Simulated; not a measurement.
Dispersion coefficients C6 (hartree bohr^6) between ground-configuration atoms and ions, from the Casimir-Polder integral (3/pi) of alpha_A(iw) alpha_B(iw). Calculated with a radial shooting solver on a logarithmic mesh with Libxc functionals: non-relativistic Kohn-Sham, LB94 model potential, spin-unpolarised, spherical densities, point nucleus. Response by self-consistent Sternheimer equations with the Hartree and adiabatic LDA kernel. For heavy and open-shell atoms this level of theory can miss by tens of per cent.

\begin{tabular}{lrrrrrrrr}
C6 & Pt & Au+ & Hg2+ & Tl3+ & Pb4+ & Bi5+ & At7+ & Rn8+ \\ \hline
Pt & 350.2 &  &  &  &  &  &  &  \\
Au+ & 156.5 & 82.01 &  &  &  &  &  &  \\
Hg2+ & 109.1 & 60.03 & 44.74 &  &  &  &  &  \\
Tl3+ & 81.23 & 46.21 & 34.90 & 27.52 &  &  &  &  \\
Pb4+ & 63.18 & 36.83 & 28.11 & 22.35 & 18.27 &  &  &  \\
Bi5+ & 50.73 & 30.13 & 23.19 & 18.56 & 15.26 & 12.81 &  &  \\
At7+ & 34.97 & 21.32 & 16.62 & 13.44 & 11.15 & 9.426 & 7.025 &  \\
Rn8+ & 29.76 & 18.32 & 14.35 & 11.65 & 9.698 & 8.225 & 6.161 & 5.415 \\
\end{tabular}

Static polarisabilities (bohr^3): Pt ([Xe] 4f14 5d9 6s1) 40.77, Au+ ([Xe] 4f14 5d10) 11.27, Hg2+ ([Xe] 4f14 5d10) 6.956, Tl3+ ([Xe] 4f14 5d10) 4.780, Pb4+ ([Xe] 4f14 5d10) 3.514, Bi5+ ([Xe] 4f14 5d10) 2.706, At7+ ([Xe] 4f14 5d10) 1.759, Rn8+ ([Xe] 4f14 5d10) 1.465. The combination rule 2 Ca Cb / ((alpha_b/alpha_a) Ca + (alpha_a/alpha_b) Cb) gives 13.23 for At7+-Tl3+, against 13.44 from the integral.

Run times: 8 timed runs behind this needed 0.85 to 4.7 s of wall time each (median 0.9 s), on one thread (processor not recorded).
